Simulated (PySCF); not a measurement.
PySCF job for Al(F)(GeH3)(Me) (CH6AlFGe), SMILES [CH3][Al]([F])[GeH3], PBE/def2-TZVP. Geometry optimised at PBE0-D3(BJ)/def2-SVP. The structure was generated by enumeration; whether it is a known compound was not checked.

```python
import numpy as np
from pyscf import gto, scf, dft, lo
from pyscf.data import radii
from pyscf.prop.polarizability import rks as pol

mol = gto.M(
    atom='''
    Al    0.31827046    0.54573361   -0.85574655
    F     1.96027847    0.53987796   -1.18310575
    Ge   -0.37658159   -0.72177894    1.14375019
    H    -0.37532741   -2.24248363    0.87455405
    H     0.55508089   -0.48194684    2.34893809
    H    -1.80838348   -0.35242594    1.58754590
    C    -0.82561409    1.51443221   -2.09245792
    H    -1.86474451    1.59917834   -1.73862062
    H    -0.84473400    1.00400454   -3.07093116
    H    -0.43761821    2.53056759   -2.27408768
    ''',
    basis='def2-TZVP',
    charge=0,
    spin=0,
    max_memory=1600,
    verbose=4,
)
mf = dft.RKS(mol, xc='pbe').density_fit(auxbasis='def2-universal-jkfit')
mf.grids.level = 3
mf.conv_tol = 1e-10
mf.max_cycle = 100
mf.kernel()
mf.analyze()

# [left out here: the lines that compute and print the populations, bond orders and multipoles]
```

Program output:

```
PySCF version 2.14.0

[INPUT] verbose = 4
[INPUT] num. atoms = 10
[INPUT] num. electrons = 66
[INPUT] charge = 0
[INPUT] spin (= nelec alpha-beta = 2S) = 0
[INPUT] symmetry False subgroup None
[INPUT] Mole.unit = angstrom
[INPUT] Symbol           X                Y                Z      unit          X                Y                Z       unit  Magmom
[INPUT]  1 Al     0.318270460000   0.545733610000  -0.855746550000 AA    0.601444002939   1.031287059870  -1.617126611541 Bohr   0.0
[INPUT]  2 F      1.960278470000   0.539877960000  -1.183105750000 AA    3.704389436181   1.020221485089  -2.235745843898 Bohr   0.0
[INPUT]  3 Ge    -0.376581590000  -0.721778940000   1.143750190000 AA   -0.711636068653  -1.363964519079   2.161374614019 Bohr   0.0
[INPUT]  4 H     -0.375327410000  -2.242483630000   0.874554050000 AA   -0.709266011942  -4.237679899520   1.652667635629 Bohr   0.0
[INPUT]  5 H      0.555080890000  -0.481946840000   2.348938090000 AA    1.048950859080  -0.910747534200   4.438849673659 Bohr   0.0
[INPUT]  6 H     -1.808383480000  -0.352425940000   1.587545900000 AA   -3.417349505388  -0.665988505792   3.000026961176 Bohr   0.0
[INPUT]  7 C     -0.825614090000   1.514432210000  -2.092457920000 AA   -1.560184514682   2.861862111120  -3.954172395977 Bohr   0.0
[INPUT]  8 H     -1.864744510000   1.599178340000  -1.738620620000 AA   -3.523856416186   3.022009086937  -3.285516806322 Bohr   0.0
[INPUT]  9 H     -0.844734000000   1.004004540000  -3.070931160000 AA   -1.596315908108   1.897293608420  -5.803218839793 Bohr   0.0
[INPUT] 10 H     -0.437618210000   2.530567590000  -2.274087680000 AA   -0.826978564022   4.782079684801  -4.297402898448 Bohr   0.0

nuclear repulsion = 304.696362954815
number of shells = 75
number of NR pGTOs = 303
number of NR cGTOs = 183
basis = def2-TZVP
ecp = {}


[settings echo left out]
init E= -2459.79483080466
  HOMO = -0.278240515386621  LUMO = -0.0936869213089249  gap/eV = 5.02196
[...]
MO #120 energy= 2.03272023467396   occ= 0
MO #121 energy= 2.04016815845672   occ= 0
MO #122 energy= 2.11083689047712   occ= 0
MO #123 energy= 2.11280617037432   occ= 0
MO #124 energy= 2.17159157878658   occ= 0
MO #125 energy= 2.20792823884674   occ= 0
MO #126 energy= 2.23155261445395   occ= 0
MO #127 energy= 2.25435719090632   occ= 0
MO #128 energy= 2.26784480873062   occ= 0
MO #129 energy= 2.29249587299951   occ= 0
MO #130 energy= 2.29836301265056   occ= 0
MO #131 energy= 2.32038470146509   occ= 0
MO #132 energy= 2.37911158549248   occ= 0
MO #133 energy= 2.4601170709137    occ= 0
MO #134 energy= 2.48230062087259   occ= 0
MO #135 energy= 2.49126844526024   occ= 0
MO #136 energy= 2.52156640461355   occ= 0
MO #137 energy= 2.53906129203607   occ= 0
MO #138 energy= 2.54919863560929   occ= 0
MO #139 energy= 2.56785033929921   occ= 0
MO #140 energy= 2.62069672192217   occ= 0
MO #141 energy= 2.72121623525256   occ= 0
MO #142 energy= 2.73038973961296   occ= 0
MO #143 energy= 2.78120057447911   occ= 0
MO #144 energy= 2.85848805620378   occ= 0
MO #145 energy= 2.8702658771341    occ= 0
MO #146 energy= 3.05783938482066   occ= 0
MO #147 energy= 3.07725808382719   occ= 0
MO #148 energy= 3.09378516664997   occ= 0
MO #149 energy= 3.15524053513585   occ= 0
MO #150 energy= 3.18766138004267   occ= 0
MO #151 energy= 3.19662071585016   occ= 0
MO #152 energy= 3.22305033916091   occ= 0
MO #153 energy= 3.38708849896962   occ= 0
MO #154 energy= 3.44363499981194   occ= 0
MO #155 energy= 3.46220970126975   occ= 0
MO #156 energy= 3.51656790785592   occ= 0
MO #157 energy= 3.53990109855945   occ= 0
MO #158 energy= 3.89806608196952   occ= 0
MO #159 energy= 4.11320808076712   occ= 0
MO #160 energy= 4.13161147379489   occ= 0
MO #161 energy= 4.15222244568486   occ= 0
MO #162 energy= 4.23381418617167   occ= 0
MO #163 energy= 4.23591988347905   occ= 0
MO #164 energy= 4.2405602209321    occ= 0
MO #165 energy= 5.38493229875269   occ= 0
MO #166 energy= 6.74239378611718   occ= 0
MO #167 energy= 6.75345615381036   occ= 0
MO #168 energy= 6.76175691376082   occ= 0
MO #169 energy= 6.76196318238479   occ= 0
MO #170 energy= 6.76525521993646   occ= 0
MO #171 energy= 6.76927161459682   occ= 0
MO #172 energy= 6.77251178800897   occ= 0
MO #173 energy= 7.62198270294402   occ= 0
MO #174 energy= 8.18441811712943   occ= 0
MO #175 energy= 8.20839018699038   occ= 0
MO #176 energy= 8.36455010754511   occ= 0
MO #177 energy= 8.46177670945048   occ= 0
MO #178 energy= 8.52698885940698   occ= 0
MO #179 energy= 9.02841742048534   occ= 0
MO #180 energy= 9.40294297147381   occ= 0
MO #181 energy= 9.53454497676223   occ= 0
MO #182 energy= 21.8825454422324   occ= 0
MO #183 energy= 56.3728916995437   occ= 0
 ** Mulliken pop on meta-lowdin orthogonal AOs  **
 ** Mulliken pop  **
pop of  0 Al 1s           1.99997
pop of  0 Al 2s           1.99942
pop of  0 Al 3s           0.89038
pop of  0 Al 4s           0.00601
pop of  0 Al 5s           0.00023
pop of  0 Al 2px          1.99976
pop of  0 Al 2py          1.99968
pop of  0 Al 2pz          1.99971
pop of  0 Al 3px          0.33861
pop of  0 Al 3py          0.31794
pop of  0 Al 3pz          0.48464
pop of  0 Al 4px          0.01115
pop of  0 Al 4py          0.00463
pop of  0 Al 4pz          0.00830
pop of  0 Al 5px          0.00051
pop of  0 Al 5py          0.00049
pop of  0 Al 5pz          0.00086
pop of  0 Al 6px          0.00053
pop of  0 Al 6py          0.00013
pop of  0 Al 6pz          0.00018
pop of  0 Al 3dxy         0.00925
pop of  0 Al 3dyz         0.00229
pop of  0 Al 3dz^2        0.00314
pop of  0 Al 3dxz         0.00918
pop of  0 Al 3dx2-y2      0.00293
pop of  0 Al 4dxy         0.00099
pop of  0 Al 4dyz         0.00057
pop of  0 Al 4dz^2        0.00143
pop of  0 Al 4dxz         0.00162
pop of  0 Al 4dx2-y2      0.00199
pop of  0 Al 4f-3         0.00073
pop of  0 Al 4f-2         0.00032
pop of  0 Al 4f-1         0.00034
pop of  0 Al 4f+0         0.00039
pop of  0 Al 4f+1         0.00039
pop of  0 Al 4f+2         0.00068
pop of  0 Al 4f+3         0.00024
pop of  1 F 1s            1.99995
pop of  1 F 2s            1.83996
pop of  1 F 3s            0.00100
pop of  1 F 4s            0.00026
pop of  1 F 5s            0.00003
pop of  1 F 2px           1.85814
pop of  1 F 2py           1.89381
pop of  1 F 2pz           1.90565
pop of  1 F 3px           0.00121
pop of  1 F 3py           0.00176
pop of  1 F 3pz           0.00239
pop of  1 F 4px           0.00062
pop of  1 F 4py           0.00008
pop of  1 F 4pz           0.00011
pop of  1 F 3dxy          0.00126
pop of  1 F 3dyz          0.00006
pop of  1 F 3dz^2         0.00081
pop of  1 F 3dxz          0.00143
pop of  1 F 3dx2-y2       0.00235
pop of  1 F 4dxy          0.00020
pop of  1 F 4dyz          0.00001
pop of  1 F 4dz^2         0.00016
pop of  1 F 4dxz          0.00025
pop of  1 F 4dx2-y2       0.00047
pop of  1 F 4f-3          0.00003
pop of  1 F 4f-2          0.00000
pop of  1 F 4f-1          0.00000
pop of  1 F 4f+0          0.00001
pop of  1 F 4f+1          0.00003
pop of  1 F 4f+2          0.00003
pop of  1 F 4f+3          0.00004
pop of  2 Ge 1s           1.99998
pop of  2 Ge 2s           1.99965
pop of  2 Ge 3s           1.99892
pop of  2 Ge 4s           1.21510
pop of  2 Ge 5s           0.00237
pop of  2 Ge 6s           0.00120
pop of  2 Ge 2px          1.99995
pop of  2 Ge 2py          1.99995
pop of  2 Ge 2pz          1.99995
pop of  2 Ge 3px          1.99982
pop of  2 Ge 3py          1.99982
pop of  2 Ge 3pz          1.99982
pop of  2 Ge 4px          0.89839
pop of  2 Ge 4py          0.93821
pop of  2 Ge 4pz          0.99129
pop of  2 Ge 5px          0.00572
pop of  2 Ge 5py          0.00513
pop of  2 Ge 5pz          0.00472
pop of  2 Ge 6px          0.00013
pop of  2 Ge 6py          0.00012
pop of  2 Ge 6pz          0.00015
pop of  2 Ge 3dxy         1.99896
pop of  2 Ge 3dyz         1.99890
pop of  2 Ge 3dz^2        1.99870
pop of  2 Ge 3dxz         1.99855
pop of  2 Ge 3dx2-y2      1.99838
pop of  2 Ge 4dxy         0.00124
pop of  2 Ge 4dyz         0.00174
pop of  2 Ge 4dz^2        0.00156
pop of  2 Ge 4dxz         0.00191
pop of  2 Ge 4dx2-y2      0.00259
pop of  2 Ge 5dxy         0.00078
pop of  2 Ge 5dyz         0.00146
pop of  2 Ge 5dz^2        0.00097
pop of  2 Ge 5dxz         0.00062
pop of  2 Ge 5dx2-y2      0.00069
pop of  2 Ge 6dxy         0.00019
pop of  2 Ge 6dyz         0.00028
pop of  2 Ge 6dz^2        0.00056
pop of  2 Ge 6dxz         0.00060
pop of  2 Ge 6dx2-y2      0.00059
pop of  2 Ge 4f-3         0.00042
pop of  2 Ge 4f-2         0.00008
pop of  2 Ge 4f-1         0.00038
pop of  2 Ge 4f+0         0.00009
pop of  2 Ge 4f+1         0.00049
pop of  2 Ge 4f+2         0.00059
pop of  2 Ge 4f+3         0.00010
pop of  3 H 1s            1.01575
pop of  3 H 2s            0.00284
pop of  3 H 3s            0.00036
pop of  3 H 2px           0.00005
pop of  3 H 2py           0.00158
pop of  3 H 2pz           0.00010
pop of  4 H 1s            1.01556
pop of  4 H 2s            0.00300
pop of  4 H 3s            0.00035
pop of  4 H 2px           0.00063
pop of  4 H 2py           0.00008
pop of  4 H 2pz           0.00104
pop of  5 H 1s            1.02491
pop of  5 H 2s            0.00268
pop of  5 H 3s            0.00040
pop of  5 H 2px           0.00144
pop of  5 H 2py           0.00014
pop of  5 H 2pz           0.00020
pop of  6 C 1s            1.99985
pop of  6 C 2s            1.09458
pop of  6 C 3s            0.00132
pop of  6 C 4s            0.00315
pop of  6 C 5s            0.00032
pop of  6 C 2px           1.18045
pop of  6 C 2py           1.16998
pop of  6 C 2pz           1.20373
pop of  6 C 3px           0.00111
pop of  6 C 3py           0.00137
pop of  6 C 3pz           0.00235
pop of  6 C 4px           0.00030
pop of  6 C 4py           0.00012
pop of  6 C 4pz           0.00020
pop of  6 C 3dxy          0.00050
pop of  6 C 3dyz          0.00051
pop of  6 C 3dz^2         0.00035
pop of  6 C 3dxz          0.00052
pop of  6 C 3dx2-y2       0.00059
pop of  6 C 4dxy          0.00010
pop of  6 C 4dyz          0.00018
pop of  6 C 4dz^2         0.00044
pop of  6 C 4dxz          0.00010
pop of  6 C 4dx2-y2       0.00042
pop of  6 C 4f-3          0.00003
pop of  6 C 4f-2          0.00018
pop of  6 C 4f-1          0.00059
pop of  6 C 4f+0          0.00016
pop of  6 C 4f+1          0.00005
pop of  6 C 4f+2          0.00037
pop of  6 C 4f+3          0.00053
pop of  7 H 1s            0.85695
pop of  7 H 2s            0.00331
pop of  7 H 3s            0.00225
pop of  7 H 2px           0.00048
pop of  7 H 2py           0.00008
pop of  7 H 2pz           0.00019
pop of  8 H 1s            0.85205
pop of  8 H 2s            0.00350
pop of  8 H 3s            0.00223
pop of  8 H 2px           0.00012
pop of  8 H 2py           0.00020
pop of  8 H 2pz           0.00047
pop of  9 H 1s            0.85241
pop of  9 H 2s            0.00366
pop of  9 H 3s            0.00227
pop of  9 H 2px           0.00017
pop of  9 H 2py           0.00044
pop of  9 H 2pz           0.00015
 [note: PySCF takes these on meta-Lowdin orbitals]
 ** Mulliken atomic charges  **
charge of    0Al =      0.90041
charge of    1F =     -0.51211
charge of    2Ge =     -0.07184
charge of    3H =     -0.02069
charge of    4H =     -0.02067
charge of    5H =     -0.02977
charge of    6C =     -0.66442
charge of    7H =      0.13675
charge of    8H =      0.14143
charge of    9H =      0.14091
Dipole moment(X, Y, Z, Debye): -1.57383,  0.56070, -0.47549
Mulliken charges [ 0.5797 -0.3142 -0.1566  0.0051  0.0091  0.0054 -0.5607  0.1453  0.1418
  0.1452] spin [0. 0. 0. 0. 0. 0. 0. 0. 0. 0.]
lowdin charges [ 0.0019 -0.0155  0.1905 -0.0373 -0.0376 -0.0401 -0.4959  0.1409  0.1471
  0.1461] spin [0. 0. 0. 0. 0. 0. 0. 0. 0. 0.]
meta_lowdin charges [ 0.9004 -0.5121 -0.0718 -0.0207 -0.0207 -0.0298 -0.6644  0.1368  0.1414
  0.1409] spin [0. 0. 0. 0. 0. 0. 0. 0. 0. 0.]
IAO charges [ 1.0491 -0.5439 -0.0375 -0.0444 -0.0442 -0.0543 -0.8284  0.1651  0.1695
  0.169 ] spin [0. 0. 0. 0. 0. 0. 0. 0. 0. 0.]
bond order Al1-F2: Mayer 1.129, Wiberg (Lowdin) 1.704
bond order Al1-Ge3: Mayer 0.905, Wiberg (Lowdin) 1.162
bond order Ge3-H4: Mayer 0.926, Wiberg (Lowdin) 0.936
bond order Ge3-H5: Mayer 0.931, Wiberg (Lowdin) 0.940
bond order Ge3-H6: Mayer 0.934, Wiberg (Lowdin) 0.940
bond order Al1-C7: Mayer 0.990, Wiberg (Lowdin) 1.213
bond order Al1-H8: Mayer 0.018, Wiberg (Lowdin) 0.113
bond order C7-H8: Mayer 0.940, Wiberg (Lowdin) 0.888
bond order Al1-H9: Mayer 0.031, Wiberg (Lowdin) 0.121
bond order C7-H9: Mayer 0.935, Wiberg (Lowdin) 0.878
bond order Al1-H10: Mayer 0.025, Wiberg (Lowdin) 0.118
bond order C7-H10: Mayer 0.938, Wiberg (Lowdin) 0.880
dipole / D [-1.5738  0.5607 -0.4755] traceless quadrupole (Buckingham) / D A [[-6.1165 -1.1675  4.3502]
 [-1.1675  4.775   2.9957]
 [ 4.3502  2.9957  1.3415]]
ESP charges [ 0.9516 -0.4399 -0.3217  0.0286  0.0349  0.0174 -0.7942  0.1558  0.1815
  0.186 ]
Isotropic polarizability 75.4751770783
Polarizability anisotropy 15.4111122544
 [note: this figure uses only the diagonal of the tensor in this frame (67.90, 73.25, 85.27 bohr^3); the yz element is -15.19 bohr^3, so the true, rotation-invariant anisotropy is much larger]
```

Self-consistency was reached.

Cost: about 60 core-seconds (a rough figure).
